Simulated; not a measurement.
Question: Neutral uranium: order these configurations by energy. Method: Dirac Kohn-Sham, BLYP, spin-unpolarised, spherical densities, finite nucleus; Fermi nuclear charge, rms radius of each element as measured or else 0.836 A^(1/3) + 0.57 fm; computed with a radial shooting solver on a logarithmic mesh with Libxc functionals. Sub-shells are occupied by j as written (lower j first in brackets). [Rn] 5f(5/2: 2, 7/2: 0) 6d(3/2: 1, 5/2: 0) 7s2 7p(1/2: 1, 3/2: 0); [Rn] 5f(5/2: 2, 7/2: 0) 6d(3/2: 2, 5/2: 0) 7s2; [Rn] 5f(5/2: 3, 7/2: 0) 6d(3/2: 1, 5/2: 0) 7s2; [Rn] 5f(5/2: 3, 7/2: 0) 7s2 7p(1/2: 1, 3/2: 0); [Rn] 5f(5/2: 4, 7/2: 0) 7s2.

Answer: From the lowest, in eV above it: [Rn] 5f(5/2: 3, 7/2: 0) 6d(3/2: 1, 5/2: 0) 7s2 0.000; [Rn] 5f(5/2: 4, 7/2: 0) 7s2 0.147; [Rn] 5f(5/2: 3, 7/2: 0) 7s2 7p(1/2: 1, 3/2: 0) 1.304; [Rn] 5f(5/2: 2, 7/2: 0) 6d(3/2: 2, 5/2: 0) 7s2 1.849; [Rn] 5f(5/2: 2, 7/2: 0) 6d(3/2: 1, 5/2: 0) 7s2 7p(1/2: 1, 3/2: 0) 3.843.

Time and hardware: 5 timed runs behind this needed 0.27 to 5.8 s of wall time each (median 0.28 s), on one thread (processor not recorded).
